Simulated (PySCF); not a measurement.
This PySCF input asks for the NMR shieldings of `N[SiH2]NCCC(F)F`, C$_{3}$H$_{10}$F$_{2}$N$_{2}$Si; the geometry comes from GFN2-xTB.

```python
import basis_set_exchange as bse
import numpy as np
from pyscf import gto, dft
from pyscf.prop import nmr

atoms = """
N     3.318050    0.713836    0.069569
Si    1.992529   -0.380846   -0.060484
N     0.801736    0.565536   -0.866363
C    -0.510156    0.072475   -1.170954
C    -1.470549    0.134922    0.030484
C    -2.837971   -0.431035   -0.308306
F    -3.406841    0.241638   -1.340492
F    -2.749627   -1.723916   -0.708037
H     3.597539    1.210297   -0.761813
H     4.137455    0.387285    0.553408
H     2.157512   -1.576743   -0.896061
H     1.719323   -0.778809    1.329520
H     0.795912    1.554634   -0.665624
H    -0.414911   -0.966389   -1.491806
H    -0.938861    0.650788   -1.997457
H    -1.052925   -0.440823    0.856943
H    -1.599493    1.170010    0.351796
H    -3.547483   -0.396544    0.534501
"""
names = dict.fromkeys(["N", "Si", "C", "F", "H"], "pcSseg-1")
basis = {el: gto.basis.parse(bse.get_basis(n, elements=[el], fmt="nwchem")) for el, n in names.items()}
mol = gto.M(atom=atoms, basis=basis, charge=0, verbose=0)
mf = dft.RKS(mol, xc="PBE0")
mf.grids.level = 2
mf.grids.alignment = dft.numint.BLKSIZE   # the property module wants whole blocks of grid points
mf.conv_tol = 1e-9
mf.kernel()

calc = nmr.RKS(mf)   # GIAO
C = mf.mo_coeff
Co = C[:, mf.mo_occ > 0]
resp = mf.gen_response(singlet=True, hermi=2)
def vind(x):   # induced exchange potential for any number of trial vectors
    d = np.einsum("pi,xij,qj->xpq", C, 2 * x.reshape(-1, C.shape[1], Co.shape[1]), Co, optimize=True)
    return np.einsum("xpq,pi,qj->xij", resp(d - d.transpose(0, 2, 1)), C, Co, optimize=True).ravel()
mo1, _ = nmr.rhf.solve_mo1(calc, with_cphf=vind)
sigma = calc.kernel(mo1)
for i, s in enumerate(sigma):   # ppm
    print("%2d %-2s %9.2f" % (i, mol.atom_pure_symbol(i), np.trace(s) / 3))
```

Task: What are the results?

Result: 
```
 0 N     257.72
 1 Si    383.30
 2 N     235.55
 3 C     150.16
 4 C     141.88
 5 C      65.49
 6 F     316.27
 7 F     316.43
 8 H      31.49
 9 H      31.75
10 H      26.56
11 H      26.54
12 H      31.73
13 H      28.47
14 H      28.26
15 H      29.71
16 H      29.97
17 H      25.37
```

These numbers come from an equivalent density-fitted implementation of the same equations, which agrees with the script to about 0.01 ppm for H and up to a few tenths of a ppm for heavy atoms, so last digits may differ.

Size and cost of the density-fitted run: 193 basis functions, 48 s wall time on 1 thread of an Arm Neoverse N1, shared host; peak memory 0.84 GiB.
